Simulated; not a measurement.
Reactions of C2H8GaN (`C[CH2][GaH][NH2]`).

Computed with an electronic-structure code on PBE0-D4/def2-TZVP structures; ΔE is electronic, products minus reactants. CCSD(T)/CBS adds triple-zeta CCSD(T) − MP2 to the extrapolated MP2 energy (def2 sets, frozen cores). This one scheme is used for every species. Functionals use def2-TZVPP. Open shells (•) are unrestricted, without spin–orbit coupling. def2 core potentials past Kr. For Ga, I outer-core shells are correlated without core-valence functions, which leaves a few kJ/mol of doubt a bond. Scalar relativity is left out up to krypton. One conformer a species, not always the lowest.

```json
{"reaction": "`C[CH2][GaH][NH2]` + `OBCl` → `CCOBCl` + `[NH2][GaH2]`", "CCSD(T)/CBS(def2) (kcal/mol)": "?"}
{"reaction": "`C[CH2][GaH][NH2]` + `[SiH3]I` → `CC[SiH2]I` + `[NH2][GaH2]`", "CCSD(T)/CBS(def2) (kcal/mol)": "-3.6"}
{"reaction": "`C[CH2][GaH][NH2]` + `[SiH3]`• → `C[CH2][Ga][NH2]`• + SiH₄", "CCSD(T)/CBS(def2) (kcal/mol)": "-9.1"}
{"reaction": "`C[CH2][GaH][NH2]` + `O[SiH3]` → `[NH2][GaH][SiH2]O` + `CC`", "CCSD(T)/CBS(def2) (kcal/mol)": "?"}
{"reaction": "`C[CH2][GaH][NH2]` + `O[SiH](O)O` → `CO[SiH](O)O` + `[CH3][GaH][NH2]`", "CCSD(T)/CBS(def2) (kcal/mol)": "10.7"}
{"reaction": "`C[CH2][GaH][NH2]` + `C=[C]([AlH2])S` → `C=[C]([AlH2])SC` + `[CH3][GaH][NH2]`", "CCSD(T)/CBS(def2) (kcal/mol)": "-1.2"}
{"reaction": "`C[CH2][GaH][NH2]` + `O[SiH3]` → `[NH2][GaH][O][SiH3]` + `CC`", "CCSD(T)/CBS(def2) (kcal/mol)": "-23.1"}
```

Question: Fill in the missing values. (Estimate.)

Answer: The calculation gave: `C[CH2][GaH][NH2]` + `OBCl` → `CCOBCl` + `[NH2][GaH2]`: +15.9 kcal/mol; `C[CH2][GaH][NH2]` + `O[SiH3]` → `[NH2][GaH][SiH2]O` + `CC`: -5.9 kcal/mol.

Largest T1 diagnostic: 0.015, for `[SiH3]`•.

Wall-clock times of runs on species here (4 to 12 atoms): PBE0-D4/def2-TZVPP single point (18 runs), 0.45 to 8 s each; PBE0-D4/def2-TZVP vibrational analysis (15 runs), 9 s to 3.4 min each. They ran on 2 to 4 threads of various AMD EPYC, Arm Neoverse and Intel Xeon processors (where recorded). Some hosts were shared with other jobs. The program was a development build.
